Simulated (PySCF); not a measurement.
PySCF input (TPSSh/def2-TZVPD):

```python
from pyscf import gto, scf, dft

mol = gto.M(
    atom='''
    Se    0.02554170   -0.01119159    0.97920612
    Br    0.80545441   -1.62795802   -0.51561601
    Br   -0.83026635    1.63882986   -0.43561279
    ''',
    basis='def2-tzvpd',
    charge=0,
    spin=0,
    verbose=4,
)

mf = dft.RKS(mol, xc='tpssh').density_fit(auxbasis='def2-universal-jkfit')
mf.grids.level = 3
mf.conv_tol = 1e-9
mf.max_cycle = 100
mf.max_memory = 1500
mf.kernel()
if not mf.converged:
    mf = mf.newton()
    mf.kernel(mf.make_rdm1())
mf.analyze()
```

Output:

```
PySCF version 2.14.0

[INPUT] verbose = 4
[INPUT] num. atoms = 3
[INPUT] num. electrons = 104
[INPUT] charge = 0
[INPUT] spin (= nelec alpha-beta = 2S) = 0
[INPUT] symmetry False subgroup None
[INPUT] Mole.unit = angstrom
[INPUT] Symbol           X                Y                Z      unit          X                Y                Z       unit  Magmom
[INPUT]  1 Se     0.025541700000  -0.011191590000   0.979206120000 AA    0.048266817756  -0.021149039998   1.850431386298 Bohr   0.0
[INPUT]  2 Br     0.805454410000  -1.627958020000  -0.515616010000 AA    1.522088240723  -3.076394800089  -0.974373044341 Bohr   0.0
[INPUT]  3 Br    -0.830266350000   1.638829860000  -0.435612790000 AA   -1.568976011942   3.096939600159  -0.823188869458 Bohr   0.0

nuclear repulsion = 716.546468639222
number of shells = 57
number of NR pGTOs = 336
number of NR cGTOs = 171
basis = def2-tzvpd
ecp = {}

******** <class 'pyscf.df.df_jk.DFRKS'> ********
method = DFRKS
initial guess = minao
damping factor = 0
level_shift factor = 0
DIIS = <class 'pyscf.scf.diis.CDIIS'>
diis_start_cycle = 1
diis_space = 8
diis_damp = 0
SCF conv_tol = 1e-09
SCF conv_tol_grad = None
SCF max_cycles = 100
direct_scf = False
XC library pyscf.dft.libxc version 7.1.2
    S. Lehtola, C. Steigemann, M. J. T. Oliveira, and M. A. L. Marques,  SoftwareX 7, 1–5 (2018)
XC functionals = tpssh
    V. N. Staroverov, G. E. Scuseria, J. Tao, and J. P. Perdew,  J. Chem. Phys. 119, 12129 (2003)
radial grids:
    Treutler-Ahlrichs [JCP 102, 346 (1995); DOI:10.1063/1.469408] (M4) radial grids

becke partition: Becke, JCP 88, 2547 (1988); DOI:10.1063/1.454033
pruning grids: <function nwchem_prune>
grids dens level: 3
symmetrized grids: False
atomic radii adjust function: <function treutler_atomic_radii_adjust>
small_rho_cutoff = 0
Set gradient conv threshold to 3.16228e-05
Initial guess from minao.
tot grids = 61272
******** <class 'pyscf.df.df.DF'> ********
auxbasis = def2-universal-jkfit
init E= -7546.87755197731
  HOMO = -0.231735831823683  LUMO = -0.144035783512614  gap/eV = 2.38644
cycle= 1 E= -7549.61913967773  delta_E= -2.74  |g|= 0.628  |ddm|= 2.06
  HOMO = -0.256942376676031  LUMO = -0.161415424741121  gap/eV = 2.59942
cycle= 2 E= -7549.59797510398  delta_E= 0.0212  |g|= 0.606  |ddm|= 0.645
  HOMO = -0.219042072391275  LUMO = -0.125695201604736  gap/eV = 2.54010
cycle= 3 E= -7549.63507860431  delta_E= -0.0371  |g|= 0.224  |ddm|= 0.547
  HOMO = -0.233081508117554  LUMO = -0.134560601635799  gap/eV = 2.68089
[...]
cycle= 9 E= -7549.64871170162  delta_E= -5.37e-10  |g|= 1.21e-05  |ddm|= 4.93e-05
  HOMO = -0.234440637659432  LUMO = -0.135446350970559  gap/eV = 2.69377
Extra cycle  E= -7549.64871170158  delta_E= 4e-11  |g|= 1.74e-05  |ddm|= 2.44e-05
converged SCF energy = -7549.64871170158
**** SCF Summaries ****
Total Energy =                       -7549.648711701575849
Nuclear Repulsion Energy =             716.546468639221757
One-electron Energy =               -11936.195987869692544
Two-electron Energy =                 3670.000807528896075
Two-electron Coulomb Energy =         3939.508409424908223
DFT Exchange-Correlation Energy =     -269.507601896012147
HOMO-LUMO gap [eV] =                     2.693771748865468
**** MO energy ****
MO #1   energy= -482.587270092334  occ= 2
MO #2   energy= -482.587265966743  occ= 2
MO #3   energy= -453.681095485047  occ= 2
MO #4   energy= -62.3004128551608  occ= 2
MO #5   energy= -62.3004084691339  occ= 2
MO #6   energy= -57.9316149843511  occ= 2
MO #7   energy= -56.0874697474713  occ= 2
MO #8   energy= -56.0874660912225  occ= 2
MO #9   energy= -56.083450920016   occ= 2
MO #10  energy= -56.0834457666942  occ= 2
MO #11  energy= -56.0828416674499  occ= 2
MO #12  energy= -56.0828379109786  occ= 2
MO #13  energy= -51.9562105480657  occ= 2
MO #14  energy= -51.9553494126061  occ= 2
MO #15  energy= -51.9500524313308  occ= 2
MO #16  energy= -8.64629672908247  occ= 2
MO #17  energy= -8.64628920260022  occ= 2
MO #18  energy= -7.81671712238584  occ= 2
MO #19  energy= -6.46917896759991  occ= 2
MO #20  energy= -6.46917773541621  occ= 2
MO #21  energy= -6.45687672340312  occ= 2
MO #22  energy= -6.45687210238918  occ= 2
MO #23  energy= -6.45503330869642  occ= 2
MO #24  energy= -6.45502832573833  occ= 2
MO #25  energy= -5.75700093664624  occ= 2
MO #26  energy= -5.75415035855498  occ= 2
MO #27  energy= -5.73764314737577  occ= 2
MO #28  energy= -2.59209728786061  occ= 2
MO #29  energy= -2.59209252835122  occ= 2
MO #30  energy= -2.58923964952021  occ= 2
MO #31  energy= -2.58923550265065  occ= 2
MO #32  energy= -2.58784525516238  occ= 2
MO #33  energy= -2.5878339316267   occ= 2
MO #34  energy= -2.57837598641639  occ= 2
MO #35  energy= -2.57837350012493  occ= 2
MO #36  energy= -2.5783218289607   occ= 2
MO #37  energy= -2.57831415161618  occ= 2
MO #38  energy= -2.12138312587337  occ= 2
MO #39  energy= -2.12121225305807  occ= 2
MO #40  energy= -2.10829306263356  occ= 2
MO #41  energy= -2.1060753744971   occ= 2
MO #42  energy= -2.10248509642152  occ= 2
MO #43  energy= -0.813996412697093 occ= 2
MO #44  energy= -0.76799580270512  occ= 2
MO #45  energy= -0.649872129725488 occ= 2
MO #46  energy= -0.415080569989956 occ= 2
MO #47  energy= -0.382423356375645 occ= 2
MO #48  energy= -0.347560973570626 occ= 2
MO #49  energy= -0.311880421817064 occ= 2
MO #50  energy= -0.306911616826543 occ= 2
MO #51  energy= -0.300461548301725 occ= 2
MO #52  energy= -0.234440637659432 occ= 2
MO #53  energy= -0.135446350970559 occ= 0
MO #54  energy= -0.116671320411084 occ= 0
MO #55  energy= 0.0108561014694954 occ= 0
MO #56  energy= 0.0194090846056866 occ= 0
MO #57  energy= 0.0223676922976457 occ= 0
MO #58  energy= 0.0318882416806012 occ= 0
MO #59  energy= 0.0428185537856058 occ= 0
MO #60  energy= 0.0478911791304175 occ= 0
MO #61  energy= 0.0519917591253723 occ= 0
MO #62  energy= 0.0551742452731726 occ= 0
MO #63  energy= 0.0562402025273874 occ= 0
MO #64  energy= 0.0768755352521433 occ= 0
MO #65  energy= 0.0990219565135449 occ= 0
MO #66  energy= 0.103322355155823  occ= 0
MO #67  energy= 0.105108521971791  occ= 0
MO #68  energy= 0.120130256279551  occ= 0
MO #69  energy= 0.140560415847584  occ= 0
MO #70  energy= 0.146604409207237  occ= 0
MO #71  energy= 0.153248423580546  occ= 0
MO #72  energy= 0.158507251733124  occ= 0
MO #73  energy= 0.17487771722799   occ= 0
MO #74  energy= 0.177203873385573  occ= 0
MO #75  energy= 0.189001798396373  occ= 0
MO #76  energy= 0.197764902707253  occ= 0
MO #77  energy= 0.205967266627901  occ= 0
MO #78  energy= 0.206689294183211  occ= 0
MO #79  energy= 0.222170359994097  occ= 0
MO #80  energy= 0.231891070849714  occ= 0
MO #81  energy= 0.232821631189867  occ= 0
MO #82  energy= 0.307265064962632  occ= 0
MO #83  energy= 0.319755710000763  occ= 0
MO #84  energy= 0.332369976978756  occ= 0
MO #85  energy= 0.336038962652938  occ= 0
MO #86  energy= 0.347293380064037  occ= 0
MO #87  energy= 0.371982828827484  occ= 0
MO #88  energy= 0.372409466374111  occ= 0
MO #89  energy= 0.416486275360483  occ= 0
MO #90  energy= 0.42063371947041   occ= 0
MO #91  energy= 0.427233839104875  occ= 0
MO #92  energy= 0.440970129687632  occ= 0
MO #93  energy= 0.441023931251153  occ= 0
MO #94  energy= 0.441965302271396  occ= 0
MO #95  energy= 0.4526025060877    occ= 0
MO #96  energy= 0.459562704035311  occ= 0
MO #97  energy= 0.467165124663354  occ= 0
MO #98  energy= 0.491125800562852  occ= 0
MO #99  energy= 0.507487924492909  occ= 0
MO #100 energy= 0.520410341639987  occ= 0
MO #101 energy= 0.535823781000404  occ= 0
MO #102 energy= 0.538717321948835  occ= 0
MO #103 energy= 0.55600948459767   occ= 0
MO #104 energy= 0.582895256023556  occ= 0
MO #105 energy= 0.623698054188369  occ= 0
MO #106 energy= 0.769793231189875  occ= 0
MO #107 energy= 1.0000180673205    occ= 0
[...]
```
